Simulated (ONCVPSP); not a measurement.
PBEsol ONCV dataset for mercury, scalar-relativistic all-electron reference.

The input file (ONCVPSP 4.0.1):

```
# ATOM AND REFERENCE CONFIGURATION
# atsym  z   nc   nv     iexc    psfile
  Hg 80.00   10    4  -116133      upf
#
#   n    l    f
    1    0    2.00
    2    0    2.00
    2    1    6.00
    3    0    2.00
    3    1    6.00
    3    2   10.00
    4    0    2.00
    4    1    6.00
    4    2   10.00
    4    3   14.00
    5    0    2.00
    5    1    6.00
    5    2   10.00
    6    0    2.00
#
# PSEUDOPOTENTIAL AND OPTIMIZATION
# lmax
    2
#
#   l,   rc,      ep,       ncon, nbas, qcut
    0    1.25    0.00    4    9    9.00
    1    1.40    0.00    5    8   11.70
    2    1.90    0.00    4    8    7.00
#
# LOCAL POTENTIAL
# lloc, lpopt,  rc(5),   dvloc0
    4    5    0.90    2.00
#
# VANDERBILT-KLEINMAN-BYLANDER PROJECTORs
# l, nproj, debl
    0    2    2.90
    1    3    3.50
    2    2    2.30
#
# MODEL CORE CHARGE
# icmod, fcfact, rcfact
    0    0.00    0.00
#
# LOG DERIVATIVE ANALYSIS
# epsh1, epsh2, depsh
   -6.00    5.00    0.04
#
# OUTPUT GRID
# rlmax, drl
    6.00    0.01
#
# TEST CONFIGURATIONS
# ncnf
    4
# nvcnf
#   n    l    f
    4
    5    0    2.00
    5    1    6.00
    5    2   10.00
    6    0    1.00
#
    4
    5    0    2.00
    5    1    6.00
    5    2   10.00
    6    0    0.00
#
    4
    5    0    2.00
    5    1    6.00
    5    2    9.00
    6    0    0.00
#
    4
    5    0    2.00
    5    1    5.00
    5    2   10.00
    6    0    2.00
#
```

Command:

```bash
oncvpsp.x < Hg.dat > Hg.out
```

The program printed (shortened: citation, most of the input echo, consistency checks and plot data are left out):

```
ONCVPSP  (Optimized Norm-Conservinng Vanderbilt PSeudopotential)
scalar-relativistic version 4.0.1

#   n    l    f        energy (Ha)
    1    0    2.00    -3.0560417E+03
    2    0    2.00    -5.4163491E+02
    2    1    6.00    -4.6704189E+02
    3    0    2.00    -1.2852441E+02
    3    1    6.00    -1.0697909E+02
    3    2   10.00    -8.4323937E+01
    4    0    2.00    -2.8245818E+01
    4    1    6.00    -2.1183094E+01
    4    2   10.00    -1.2810546E+01
    4    3   14.00    -3.5264086E+00
    5    0    2.00    -4.3455223E+00
    5    1    6.00    -2.4450492E+00
    5    2   10.00    -3.6307045E-01
    6    0    2.00    -2.5234442E-01

Reference configufation results
  iterations    27
  all-electron total energy (Ha)   -1.96173471D+04

Begin loop to  construct optimized pseudo wave functions
and semi-local pseudopoentials for all angular momenta

Calculating optimized projector #   1

 for l=   0

    Fraction of norm inside rc  0.883771
    Optimizing pswf for qcut=   8.98 a_B^-1,  ecut=  40.36 Ha
    Residual kinetic energy error=  5.69D-05 Ha

    Energy error per electron        Cutoff
         Ha          eV             Ha
         0.01000     0.27211       27.95
         0.00100     0.02721       33.77
         0.00010     0.00272       38.92
         0.00001     0.00027      131.05

Calculating optimized projector #   2

 for l=   0

    Fraction of norm inside rc  0.043009
    Optimizing pswf for qcut=   8.98 a_B^-1,  ecut=  40.36 Ha
    Residual kinetic energy error=  2.38D-05 Ha

    Energy error per electron        Cutoff
         Ha          eV             Ha
         0.01000     0.27211       23.46
         0.00100     0.02721       31.22
         0.00010     0.00272       36.80
         0.00001     0.00027       51.43

   Wellstate for l =  1  n =  7
     eigenvalue =   1.0550
     asymptotic potential =   1.5550
     half-point radius =  4.3597

   Wellstate for l =  1  n =  8
     eigenvalue =   4.5550
     asymptotic potential =   5.0550
     half-point radius =  3.0928

Calculating optimized projector #   1

 for l=   1

    Fraction of norm inside rc  0.855010
    Optimizing pswf for qcut=  11.69 a_B^-1,  ecut=  68.28 Ha
    Residual kinetic energy error=  1.23D-06 Ha

    Energy error per electron        Cutoff
         Ha          eV             Ha
         0.01000     0.27211       39.08
         0.00100     0.02721       49.08
         0.00010     0.00272       56.77
         0.00001     0.00027       62.77

Calculating optimized projector #   2

 for l=   1

    Fraction of norm inside rc  0.039627
    Optimizing pswf for qcut=  11.69 a_B^-1,  ecut=  68.28 Ha
    Residual kinetic energy error=  2.18D-07 Ha

    Energy error per electron        Cutoff
         Ha          eV             Ha
         0.01000     0.27211       28.58
         0.00100     0.02721       42.01
         0.00010     0.00272       51.62
         0.00001     0.00027       58.93

Calculating optimized projector #   3

 for l=   1

    Fraction of norm inside rc  0.062718
    Optimizing pswf for qcut=  11.69 a_B^-1,  ecut=  68.28 Ha
    Residual kinetic energy error=  1.22D-06 Ha

    Energy error per electron        Cutoff
         Ha          eV             Ha
         0.01000     0.27211       34.73
         0.00100     0.02721       46.14
         0.00010     0.00272       54.94
         0.00001     0.00027       61.55

   Wellstate for l =  2  n =  7
     eigenvalue =   1.9369
     asymptotic potential =   2.4369
     half-point radius =  3.9982

Calculating optimized projector #   1

 for l=   2

    Fraction of norm inside rc  0.784660
    Optimizing pswf for qcut=   7.01 a_B^-1,  ecut=  24.56 Ha
    Residual kinetic energy error=  2.14D-05 Ha

    Energy error per electron        Cutoff
         Ha          eV             Ha
         0.01000     0.27211       15.85
         0.00100     0.02721       19.56
         0.00010     0.00272       22.63
         0.00001     0.00027       31.62

Calculating optimized projector #   2

 for l=   2

    Fraction of norm inside rc  0.107409
    Optimizing pswf for qcut=   7.01 a_B^-1,  ecut=  24.56 Ha
    Residual kinetic energy error=  3.44D-05 Ha

    Energy error per electron        Cutoff
         Ha          eV             Ha
         0.01000     0.27211       15.52
         0.00100     0.02721       19.72
         0.00010     0.00272       23.10
         0.00001     0.00027       31.75

Construct Vanderbilt / Kleinmman-Bylander projectors

B matrix Hermiticity error, ll=   0
   1   2    8.1246E-04

  Orthonormal projector coefficients  2.3399E+01  2.7499E+00

B matrix Hermiticity error, ll=   1
   1   2   -5.2863E-04
   1   3    1.1759E-03
   2   3    2.0584E-04

  Orthonormal projector coefficients  2.3645E+01  3.2765E+00  1.9255E-01

B matrix Hermiticity error, ll=   2
   1   2   -2.8461E-04

  Orthonormal projector coefficients  1.9559E+01  3.1780E+00

Pseudoatom total energy -153.753822

Diagnostic tests using Vanderbilt-Kleinman-Bylander pseudopotentials
  1 or more projectors used as specified by nproj input data

   l    rcore       rmatch      e in        delta e   norm test  slope test

   0   1.2541765   1.2922560  -4.3455223  -0.0000159   1.0002837   1.0002869
   0   1.2541765   1.2922560  -0.2523444   0.0000106   1.0000850   1.0001021

   1   1.4051423   1.4478054  -2.4450492   0.0000031   1.0002508   1.0002704
   1   1.4051423   1.4478054   1.0549508   0.0000688   1.0005555   1.0005555
   1   1.4051423   1.4478054   4.5549508   0.0002513   1.0005690   1.0005690

   2   1.9064144   1.9642973  -0.3630704   0.0000041   1.0000972   1.0001161
   2   1.9064144   1.9642973   1.9369296   0.0000559   1.0003119   1.0003119

 Testing for bound ghosts
   n   l    E NL Schr. Eq   E Basis Diag.   E Cutoff

   1   0       -4.345538       -4.345536    222.61
   2   0       -0.252334       -0.105201    222.61

   2   1       -2.445046       -2.445034    200.71

   3   2       -0.363066       -0.362661     94.95

 Testing for highly-localized positive-energy ghosts
       l    <radius>/rc     E Basis Diag.   E Cutoff

       0        0.192306        0.867374    222.61  WARNING - GHOST(+)

       1        0.950231       21.155556    200.71  WARNING - GHOST(+)

       2        0.303516       28.818768     94.95  WARNING - GHOST(+)

Test configuration 0

   n   l     f        eae           eps        diff
   1   0  2.0000-3056.04166317
   2   0  2.0000 -541.63490655
   2   1  6.0000 -467.04189027
   3   0  2.0000 -128.52440989
   3   1  6.0000 -106.97909135
   3   2 10.0000  -84.32393655
   4   0  2.0000  -28.24581757
   4   1  6.0000  -21.18309422
   4   2 10.0000  -12.81054601
   4   3 14.0000   -3.52640865
   5   0  2.0000   -4.34552231   -4.34553824   -1.59D-05
   5   1  6.0000   -2.44504919   -2.44504610    3.09D-06
   5   2 10.0000   -0.36307045   -0.36306634    4.11D-06
   6   0  2.0000   -0.25234442   -0.25233386    1.06D-05

    Total energies and differences
      AE_ref= -1.96173471D+04  AE_tst= -1.96173471D+04  dif=  0.00D+00
      PS_ref= -1.53753822D+02  PS_tst= -1.53753822D+02  dif= -1.14D-13
      PSP excitation error=  1.14D-13

Test configuration 1

   n   l     f        eae           eps        diff
   1   0  2.0000-3056.37616635
   2   0  2.0000 -541.96677191
   2   1  6.0000 -467.37380944
   3   0  2.0000 -128.85686325
   3   1  6.0000 -107.31155052
   3   2 10.0000  -84.65616115
   4   0  2.0000  -28.57868655
   4   1  6.0000  -21.51595574
   4   2 10.0000  -13.14332856
   4   3 14.0000   -3.85924601
   5   0  2.0000   -4.67953742   -4.67994343   -4.06D-04
   5   1  6.0000   -2.78024740   -2.78041711   -1.70D-04
   5   2 10.0000   -0.69367950   -0.69371169   -3.22D-05
   6   0  1.0000   -0.54249406   -0.54247909    1.50D-05

    Total energies and differences
      AE_ref= -1.96173471D+04  AE_tst= -1.96169524D+04  dif=  3.95D-01
      PS_ref= -1.53753822D+02  PS_tst= -1.53358986D+02  dif=  3.95D-01
      PSP excitation error= -1.29D-04

Test configuration 2

   n   l     f        eae           eps        diff
   1   0  2.0000-3056.75105549
   2   0  2.0000 -542.33802137
   2   1  6.0000 -467.74514103
   3   0  2.0000 -129.22862762
   3   1  6.0000 -107.68332133
   3   2 10.0000  -85.02765379
   4   0  2.0000  -28.95079344
   4   1  6.0000  -21.88802706
   4   2 10.0000  -13.51526562
   4   3 14.0000   -4.23117108
   5   0  2.0000   -5.05203915   -5.05303964   -1.00D-03
   5   1  6.0000   -3.15348775   -3.15394196   -4.54D-04
   5   2 10.0000   -1.05877537   -1.05887020   -9.48D-05

    Total energies and differences
      AE_ref= -1.96173471D+04  AE_tst= -1.96162540D+04  dif=  1.09D+00
      PS_ref= -1.53753822D+02  PS_tst= -1.52660337D+02  dif=  1.09D+00
      PSP excitation error= -3.58D-04

Test configuration 3

   n   l     f        eae           eps        diff
   1   0  2.0000-3057.31618340
   2   0  2.0000 -542.90493661
   2   1  6.0000 -468.31205657
   3   0  2.0000 -129.79308926
   3   1  6.0000 -108.24776697
   3   2 10.0000  -85.59257788
   4   0  2.0000  -29.51346815
   4   1  6.0000  -22.45053554
   4   2 10.0000  -14.07764835
   4   3 14.0000   -4.79281829
   5   0  2.0000   -5.60405700   -5.60504346   -9.86D-04
   5   1  6.0000   -3.69598149   -3.69648918   -5.08D-04
   5   2  9.0000   -1.56206766   -1.56204530    2.24D-05

    Total energies and differences
      AE_ref= -1.96173471D+04  AE_tst= -1.96149473D+04  dif=  2.40D+00
      PS_ref= -1.53753822D+02  PS_tst= -1.51353355D+02  dif=  2.40D+00
      PSP excitation error= -7.28D-04

Test configuration 4

   n   l     f        eae           eps        diff
   1   0  2.0000-3056.65068743
   2   0  2.0000 -542.21916868
   2   1  6.0000 -467.62801877
   3   0  2.0000 -129.10142153
   3   1  6.0000 -107.55630252
   3   2 10.0000  -84.90044580
   4   0  2.0000  -28.82026793
   4   1  6.0000  -21.75718244
   4   2 10.0000  -13.38347643
   4   3 14.0000   -4.09613247
   5   0  2.0000   -4.87985224   -4.88330983   -3.46D-03
   5   1  5.0000   -2.96065556   -2.96210079   -1.45D-03
   5   2 10.0000   -0.82347732   -0.82334010    1.37D-04
   6   0  2.0000   -0.59380328   -0.59399590   -1.93D-04

    Total energies and differences
      AE_ref= -1.96173471D+04  AE_tst= -1.96146534D+04  dif=  2.69D+00
      PS_ref= -1.53753822D+02  PS_tst= -1.51056276D+02  dif=  2.70D+00
      PSP excitation error= -3.87D-03
```

The run took about 5.2 s on one core of a shared server CPU.
